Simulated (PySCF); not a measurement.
Job file and geometry (Å, from GFN2-xTB) of an NMR shielding run on SMILES C#C[Si@H](N[SiH3])B(C)C, C4H12BNSi2, GIAO PBE0/pcSseg-1 NMR shielding, non-relativistic, gas phase in PySCF; density fitting, a coarse starting grid and PySCF grid level 2 are the driver's defaults:

```
$ OMP_NUM_THREADS=1 python probes_run.py task.json out

{"job": {"kind": "nmr", "xc": "PBE0", "basis": "pcSseg-1"}, "charge": 0, "multiplicity": 1}
C     -0.539952     3.009760     2.034509
C     -0.273092     1.902897     1.648086
Si     0.131487     0.195866     1.014039
N      1.742753     0.392637     0.342211
Si     2.614330    -0.615744    -0.749244
B     -1.070805    -0.458197    -0.399416
C     -1.458568     0.480658    -1.601533
C     -1.628971    -1.929511    -0.332358
H     -0.770111     3.977706     2.379301
H      0.251953    -0.605631     2.262932
H      2.318257     1.043169     0.854379
H      3.599829     0.231013    -1.424827
H      3.298494    -1.731107    -0.077885
H      1.627515    -1.161419    -1.684612
H     -0.558278     0.801020    -2.127859
H     -1.919673     1.402352    -1.243964
H     -2.130319     0.035939    -2.334573
H     -0.799504    -2.634964    -0.408203
H     -2.345794    -2.186805    -1.110528
H     -2.094695    -2.138960     0.631056
```

Q: Write the output of this run.

A: 
```
coarse grid: 17184 points
cycle   1  E = -817.4666354471  dE =  5.540e-01  |g| = 6.601e-01  |ddm| = 4.046e+00
cycle   2  E = -817.4095052588  dE =  5.713e-02  |g| = 8.228e-01  |ddm| = 1.472e+00
cycle   3  E = -817.5663113055  dE = -1.568e-01  |g| = 1.509e-01  |ddm| = 9.021e-01
cycle   4  E = -817.5712245561  dE = -4.913e-03  |g| = 4.997e-02  |ddm| = 1.583e-01
cycle   5  E = -817.5716678716  dE = -4.433e-04  |g| = 2.908e-02  |ddm| = 5.319e-02
cycle   6  E = -817.5718745297  dE = -2.067e-04  |g| = 3.223e-03  |ddm| = 2.428e-02
cycle   7  E = -817.5718769783  dE = -2.449e-06  |g| = 6.412e-04  |ddm| = 4.247e-03
final grid: 155352 points
cycle   8  E = -817.6139458263  dE = -3.496e-05  |g| = 8.443e-03  |ddm| = 3.084e-02
cycle   9  E = -817.6139387700  dE =  7.056e-06  |g| = 1.019e-02  |ddm| = 1.629e-02
cycle  10  E = -817.6139632759  dE = -2.451e-05  |g| = 1.137e-03  |ddm| = 9.026e-03
cycle  11  E = -817.6139635567  dE = -2.808e-07  |g| = 2.562e-04  |ddm| = 1.369e-03
cycle  12  E = -817.6139635677  dE = -1.099e-08  |g| = 1.230e-04  |ddm| = 2.821e-04
cycle  13  E = -817.6139635711  dE = -3.441e-09  |g| = 4.497e-05  |ddm| = 1.134e-04
cycle  14  E = -817.6139635716  dE = -4.848e-10  |g| = 7.805e-06  |ddm| = 3.957e-05
converged SCF energy = -817.6139635716

GIAO shielding tensors (ppm)
atom      isotropic    diamagn.    paramagn.     s11        s22        s33       span
  0 C       85.173     261.015    -175.841      1.412      8.306    245.802    244.390
  1 C       94.056     261.743    -167.687     -6.167     -1.457    289.793    295.960
  2 Si     405.598     880.725    -475.127    357.785    422.307    436.702     78.917
  3 N      262.662     324.441     -61.778    242.035    245.928    300.024     57.989
  4 Si     406.009     879.784    -473.775    363.544    382.718    471.766    108.222
  5 B       -7.134     197.105    -204.239    -82.514    -69.699    130.811    213.324
  6 C      163.472     253.843     -90.371    135.936    175.876    178.603     42.667
  7 C      159.718     252.884     -93.166    128.064    172.666    178.423     50.359
  8 H       29.774      33.523      -3.748     24.653     24.935     39.735     15.082
  9 H       26.411      28.894      -2.483     23.388     24.551     31.293      7.905
 10 H       32.180      31.109       1.072     22.547     30.502     43.492     20.945
 11 H       26.947      28.696      -1.749     23.264     24.966     32.611      9.347
 12 H       26.959      28.561      -1.603     23.299     24.764     32.813      9.514
 13 H       27.708      31.149      -3.441     23.975     28.262     30.888      6.913
 14 H       29.951      32.478      -2.527     26.212     29.551     34.089      7.877
 15 H       29.883      31.405      -1.523     25.011     29.879     34.757      9.746
 16 H       29.946      31.037      -1.091     26.718     28.905     34.215      7.497
 17 H       30.278      31.163      -0.885     27.066     29.094     34.675      7.609
 18 H       29.855      30.474      -0.619     26.607     29.074     33.885      7.278
 19 H       30.017      30.233      -0.215     26.179     29.240     34.633      8.454
```

Size and cost of the density-fitted run: 210 basis functions, 43 s wall time on 1 thread of an Arm Neoverse V1, shared host; peak memory 1 GiB.
